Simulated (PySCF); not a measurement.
A PySCF script (with the pyscf-properties extension) for the NMR shieldings of SMILES FC(F)[SiH2]CC#CCBr, C5H7BrF2Si, on a GFN2-xTB geometry:

```python
import basis_set_exchange as bse
import numpy as np
from pyscf import gto, dft
from pyscf.prop import nmr

atoms = """
F     3.310378    0.004460   -1.330835
C     3.189392   -0.005353    0.028971
F     4.094813    0.898575    0.494009
Si    1.392994    0.521078    0.544521
C     0.262847   -0.809052   -0.239392
C    -1.126218   -0.507640   -0.014433
C    -2.291855   -0.283563    0.165134
C    -3.658890    0.076043    0.407366
Br   -3.787235    1.919804    1.138567
H     3.530747   -0.994800    0.366226
H     1.162519    1.847894   -0.018522
H     1.354770    0.483808    2.006706
H     0.483352   -1.793775    0.182405
H     0.443425   -0.865795   -1.316456
H    -4.122692   -0.567301    1.155412
H    -4.245943    0.084561   -0.511156
"""
names = dict.fromkeys(["F", "C", "Si", "Br", "H"], "pcSseg-1")
basis = {el: gto.basis.parse(bse.get_basis(n, elements=[el], fmt="nwchem")) for el, n in names.items()}
mol = gto.M(atom=atoms, basis=basis, charge=0, verbose=0)
mf = dft.RKS(mol, xc="PBE0")
mf.grids.level = 2
mf.grids.alignment = dft.numint.BLKSIZE   # the property module wants whole blocks of grid points
mf.conv_tol = 1e-9
mf.kernel()

calc = nmr.RKS(mf)   # GIAO
C = mf.mo_coeff
Co = C[:, mf.mo_occ > 0]
resp = mf.gen_response(singlet=True, hermi=2)
def vind(x):   # induced exchange potential for any number of trial vectors
    d = np.einsum("pi,xij,qj->xpq", C, 2 * x.reshape(-1, C.shape[1], Co.shape[1]), Co, optimize=True)
    return np.einsum("xpq,pi,qj->xij", resp(d - d.transpose(0, 2, 1)), C, Co, optimize=True).ravel()
mo1, _ = nmr.rhf.solve_mo1(calc, with_cphf=vind)
sigma = calc.kernel(mo1)
for i, s in enumerate(sigma):   # ppm
    print("%2d %-2s %9.2f" % (i, mol.atom_pure_symbol(i), np.trace(s) / 3))
```

Task: What does it print?

Result: 
```
 0 F     323.44
 1 C      60.02
 2 F     322.30
 3 Si    394.51
 4 C     185.63
 5 C      93.46
 6 C     103.61
 7 C     154.24
 8 Br   2082.36
 9 H      25.37
10 H      27.36
11 H      27.43
12 H      29.74
13 H      29.52
14 H      27.53
15 H      27.51
```

These numbers come from an equivalent density-fitted implementation of the same equations, which agrees with the script to about 0.01 ppm for H and up to a few tenths of a ppm for heavy atoms, so last digits may differ.

Relativistic effects, spin–orbit coupling among them, are left out; they matter for Br and for the light atoms bonded to it.

Size and cost of the density-fitted run: 219 basis functions, 64 s wall time on 1 thread of an Arm Neoverse V2, shared host; peak memory 1.1 GiB.
